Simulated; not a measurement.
The numbers below are computed, except where a source is named.
Ru, 44 electrons, occupied as [Kr] 4d(up 4.25, down 2.75) 5s(up 0.5, down 0.5) (fractional occupations, a model configuration).

Code: a radial shooting solver on a logarithmic mesh with Libxc functionals. Model: scalar-relativistic Kohn-Sham, r2SCAN, spin-polarised, spherical densities, finite nucleus; meta-GGA in the generalised Kohn-Sham scheme; Fermi nuclear charge, rms radius 4.4809 fm.

Energy parts (hartree):
part                        energy
total                  -4531.31347
kinetic                 4685.85382
electron-nucleus      -10930.67745
Hartree                 1847.35771
exchange-correlation    -133.84756

Orbitals (lengths in bohr, moments of r in powers of bohr; r(max) is where P^2 peaks; r(90%) holds 90 % of the orbital's charge):
orbital,occ.,eigenvalue (hartree),<r^4>,r(90%),r(max)
1s up,1,-807.8673,5.921e-06,0.0599,0.02172
1s down,1,-807.8676,5.921e-06,0.0599,0.02172
2s up,1,-116.6354,0.001076,0.225,0.1228
2s down,1,-116.6246,0.001076,0.225,0.1228
2p up,3,-104.3606,0.0007726,0.207,0.09827
2p down,3,-104.3527,0.0007724,0.207,0.09826
3s up,1,-20.74513,0.05262,0.592,0.3610
3s down,1,-20.74233,0.05261,0.592,0.3610
3p up,3,-16.67542,0.05747,0.606,0.3545
3p down,3,-16.67151,0.05744,0.606,0.3546
3d up,5,-10.14676,0.05969,0.611,0.3018
3d down,5,-10.13856,0.05960,0.611,0.3019
4s up,1,-2.90727,2.140,1.49,0.9174
4s down,1,-2.86251,2.122,1.49,0.9153
4p up,3,-1.78012,3.460,1.68,0.9851
4p down,3,-1.73156,3.445,1.68,0.9827
4d up,4.25,-0.21524,27.85,2.74,1.211
4d down,2.75,-0.16891,35.25,2.87,1.212
5s up,0.5,-0.15945,278.5,5.04,2.720
5s down,0.5,-0.14540,330.8,5.27,2.808

The highest occupied level is 5s down at -3.956 eV. The spin density at the nucleus is -0.583 e/bohr^3 (1s 0.013, 2s -0.584, 3s 0.533, 4s -1.418, 5s 0.873). Summed over all electrons, <r^2> = 53.16 bohr^2, which gives a Langevin (diamagnetic) susceptibility term of -42.1 x 10^-6 cm^3/mol. Spin moment in Bohr magnetons: 1.5. The density falls to 0.001 e/bohr^3 at r = 4.51 bohr.

The run behind this took 0.19 s on one thread (processor not recorded).
